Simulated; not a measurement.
## Cost against result

Saddle point of CH$_{10}$N$_{2}$Si, singlet (SiNH₅ ([NH2][SiH3]) + CH₅N ([CH3][NH2]) → CH₇NSi ([CH3][NH][SiH3]) + NH₃; bonds formed: Si1–N7, N2–H6; bonds broken: Si1–N2, H6–N7), PBE0-D4/def2-TZVP structure:

Si1  (-0.800, 0.021, -0.999)
N2  (-0.653, -1.591, 0.047)
H3  (0.383, 0.578, -1.737)
H4  (-2.008, 0.856, -0.698)
H5  (-1.393, -0.754, -2.176)
H6  (-0.266, -0.800, 0.843)
N7  (0.012, 0.582, 0.730)
C8  (1.408, 0.971, 0.725)
H9  (-1.538, -2.055, 0.219)
H10  (0.002, -2.275, -0.311)
H11  (-0.550, 1.278, 1.203)
H12  (1.610, 1.830, 0.070)
H13  (1.770, 1.215, 1.730)
H14  (2.023, 0.144, 0.353)
(Å)

Barriers are electronic and count from the start structure reached by relaxing down the imaginary mode.

Computed with an electronic-structure code (basis: as named in each row); correlated methods freeze the cores. B3LYP uses VWN-RPA correlation. Extrapolation: Hartree–Fock as exp(−7.88 √X), correlation as X^−2.97.

Times are rough, for one single point on 8 threads of a shared host (Arm Neoverse V1).

The estimate by CCSD(T) at an estimated basis limit (MP2 extrapolated from triple and quadruple zeta, plus CCSD(T) − MP2 in triple zeta) is 1.461 eV.

```
      method       basis  time (s)  barrier (eV)  method less estimate
          HF      STO-3G   under 1         1.989                 0.528
      PBE-D4      STO-3G   under 1         0.108                -1.354
       SPW92    def2-SVP   under 1         0.566                -0.895
    B3LYP-D4       6-31G   under 1         0.965                -0.497
      PBE-D4    def2-SVP   under 1         0.960                -0.502
     PBE0-D4    def2-SVP   under 1         1.112                -0.349
       SPW92  def2-TZVPP   under 1         0.769                -0.693
      PBE-D4  def2-TZVPP         1         1.138                -0.324
     BLYP-D4  def2-TZVPP         1         1.350                -0.111
    B3LYP-D4  def2-TZVPP         2         1.448                -0.014
    BHLYP-D4  def2-TZVPP         2         1.620                 0.158
     PBE0-D4  def2-TZVPP         2         1.273                -0.188
CAM-B3LYP-D4  def2-TZVPP         2         1.474                 0.012
     wB97M-V    def2-SVP         2         1.223                -0.238
   r2SCAN-D4  def2-TZVPP         2         1.263                -0.199
  r2SCAN0-D4  def2-TZVPP         3         1.352                -0.109
     CCSD(T)    def2-SVP         3         1.416                -0.046
      B2PLYP  def2-TZVPP         3         1.502                 0.041
    PBE-QIDH  def2-TZVPP         4         1.369                -0.092
  RPA on PBE  def2-TZVPP         4         1.466                 0.004
     wB97X-V  def2-TZVPP         4         1.443                -0.018
     wB97M-V  def2-TZVPP         5         1.413                -0.049
      B97M-V  def2-TZVPP         6         1.408                -0.053
         MP2  def2-QZVPP        16         1.387                -0.075
     CCSD(T)  def2-TZVPP       100         1.458                -0.003
```

All methods are single points on the PBE0-D4 structures.

No T1 diagnostic of these runs exceeds 0.010.

Labels in which every atom is bracketed show which atoms are joined, not bond orders.
